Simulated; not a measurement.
Reactions of `O[SiH](F)[AlH2]`.

Calculated with an electronic-structure code (gas phase, PBE0-D4/def2-TZVP geometries, no zero-point term in ΔE). CCSD(T)/CBS is the MP2 limit (def2-TZVPP, def2-QZVPP) plus CCSD(T) − MP2 in def2-TZVPP, frozen cores. This one scheme is used for every species. Functionals use def2-TZVPP. For Ge, Se outer-core shells are correlated without core-valence functions, which leaves a few kJ/mol of doubt a bond. Scalar relativity is left out up to krypton. Each species was taken in one conformer, which may not be the lowest. Close contacts that the SMILES don't draw, and that count in the energies: S···Al 2.49 Å in `O[SiH]([AlH2])S`; O···B 1.68 Å in `BCO`.

| reaction | PBE-D4 (kcal/mol) | B2PLYP (kcal/mol) | CCSD/CBS(def2) (kcal/mol) | ωB97X-V (kcal/mol) |
| --- | --- | --- | --- | --- |
| `O[SiH](F)[AlH2]` + `C[Se][GeH3]` → `C[Se][SiH](O)F` + `[AlH2][GeH3]` | -12.7 | -12.5 | -13.2 | -12.3 |
| `O[SiH](F)[AlH2]` + `NCN` → `NC[NH][AlH2]` + `O[SiH2]F` | -23.9 | -29.0 | -28.0 | -26.8 |
| `O[SiH](F)[AlH2]` + H–F → `F[SiH](F)[AlH2]` + H₂O | -9.0 | -9.7 | -9.5 | -9.5 |
| `O[SiH](F)[AlH2]` + H–F → `O[SiH](F)F` + `[AlH3]` | -36.3 | -43.9 | -42.7 | -42.2 |
| `O[SiH](F)[AlH2]` + `[CH3][Al]([SiH3])[Cl]` → `[CH3][Al]([Cl])[SiH](O)F` + `[AlH2][SiH3]` | 0.2 | 0.8 | 1.0 | 0.8 |
| `O[SiH](F)[AlH2]` + H₂S → `O[SiH]([AlH2])S` + H–F | 10.1 | 18.6 | 18.0 | 17.6 |
| `O[SiH](F)[AlH2]` + `B[CH2][GeH3]` → `F[SiH]([AlH2])[GeH3]` + `BCO` | 39.0 | 47.3 | 48.9 | 44.9 |
| `O[SiH](F)[AlH2]` + `N[Si](O)(F)F` → `O[SiH](F)N[Si](O)(F)F` + `[AlH3]` | -18.9 | -23.2 | -23.7 | -23.1 |

Problem. Give the CCSD(T)/CBS values in the same order. (Estimate.)

Solution. The calculation gave: -13.4, -28.1, -9.3, -41.9, 0.9, 15.8, 47.6, -23.6 kcal/mol.

Largest T1 diagnostic: 0.013, for `O[SiH]([AlH2])S`.

Wall-clock times of runs on species here (2 to 12 atoms): PBE-D4/def2-TZVPP single point (22 runs), 0.2 to 6.6 s each on 2 to 4 threads, plus one NVIDIA H100 GPU for one of the runs; PBE0-D4/def2-TZVP vibrational analysis (19 runs), 0.8 s to 3.3 min each on 2 to 4 threads. They ran on various AMD EPYC, Arm Neoverse and Intel Xeon processors (where recorded). Some hosts and some GPUs were shared with other jobs. The program was a development build.
